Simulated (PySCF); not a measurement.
## Shieldings and the share of exact exchange

Molecule: SMILES Br/C=C\O[SiH2]Br, C$_{2}$H$_{4}$Br$_{2}$OSi.

Molfile (atoms numbered from 1):
```
C2H4Br2OSi
     RDKit          3D

 10  9  0  0  0  0  0  0  0  0999 V2000
    0.6375    0.2629   -0.1471 Br  0  0  0  0  0  0  0  0  0  0  0  0
    1.1204   -1.3253   -1.0247 C   0  0  0  0  0  0  0  0  0  0  0  0
    0.2517   -2.2905   -1.3427 C   0  0  0  0  0  0  0  0  0  0  0  0
   -1.0622   -2.3406   -1.1274 O   0  0  0  0  0  0  0  0  0  0  0  0
   -2.2540   -1.3685   -0.4590 Si  0  0  0  0  0  4  0  0  0  0  0  0
   -4.1107   -2.5411   -0.7604 Br  0  0  0  0  0  0  0  0  0  0  0  0
    2.1791   -1.4154   -1.2634 H   0  0  0  0  0  0  0  0  0  0  0  0
    0.6334   -3.1831   -1.8512 H   0  0  0  0  0  0  0  0  0  0  0  0
   -2.0638   -1.2009    1.0008 H   0  0  0  0  0  0  0  0  0  0  0  0
   -2.4102   -0.0997   -1.2070 H   0  0  0  0  0  0  0  0  0  0  0  0
  1  2  1  0
  2  3  2  0
  3  4  1  0
  4  5  1  0
  5  6  1  0
  2  7  1  0
  3  8  1  0
  5  9  1  0
  5 10  1  0
M  END
```

GIAO shieldings (ppm, equivalent atoms averaged) in PySCF 2.14 on the PBE0-D3(BJ)/def2-SVP geometry, basis pcSseg-1, gas phase, non-relativistic:

| functional | exact exchange (%) | σ(Br1) | σ(Br6) | σ(O4) | σ(Si5) |
| --- | --- | --- | --- | --- | --- |
| BLYP | 0 | 2188.5 | 2463.2 | 190.5 | 337.6 |
| BP86 | 0 | 2223.6 | 2483.1 | 194.5 | 343.1 |
| PBE | 0 | 2225.0 | 2482.1 | 193.6 | 344.0 |
| B3LYP | 20 | 2258.6 | 2522.2 | 204.5 | 350.7 |
| PBE0 | 25 | 2308.3 | 2554.4 | 210.5 | 360.9 |
| BHandHLYP | 50 | 2351.9 | 2595.4 | 223.0 | 372.2 |
| HF | 100 | 2496.4 | 2701.1 | 249.3 | 412.5 |

Question: Fit each shielding as a line in the percentage of exact exchange.

Answer: σ(Br1) = 2214.2 + 2.84 x (rms 15.0 ppm); σ(Br6) = 2480.1 + 2.26 x (rms 9.7 ppm); σ(O4) = 193.6 + 0.57 x (rms 1.7 ppm); σ(Si5) = 340.6 + 0.70 x (rms 3.0 ppm). The functionals also differ in their semilocal parts, which the line can't hold; Hartree–Fock has no correlation at all.

Question: What does the line predict for mPW1PW91 (25 %), and what does the run give?

Answer: σ(Br1): 2285.2 predicted, 2302.2 computed; σ(Br6): 2536.6 predicted, 2554.9 computed; σ(O4): 207.8 predicted, 210.3 computed; σ(Si5): 358.1 predicted, 359.9 computed ppm.

Time and hardware: 8 timed runs behind this (inputs of 10 atoms) took 15 to 25 s of wall time each (median 22 s), on one thread of Arm Neoverse V2. Of these: HF/pcSseg-1 NMR shielding, 15 s; BHandHLYP/pcSseg-1 NMR shielding, 21 s; PBE0/pcSseg-1 NMR shielding, 22 s; B3LYP/pcSseg-1 NMR shielding, 22 s; BLYP/pcSseg-1 NMR shielding, 25 s; BP86/pcSseg-1 NMR shielding, 25 s. Each time covers all that its run computed. The hosts were shared with other jobs.
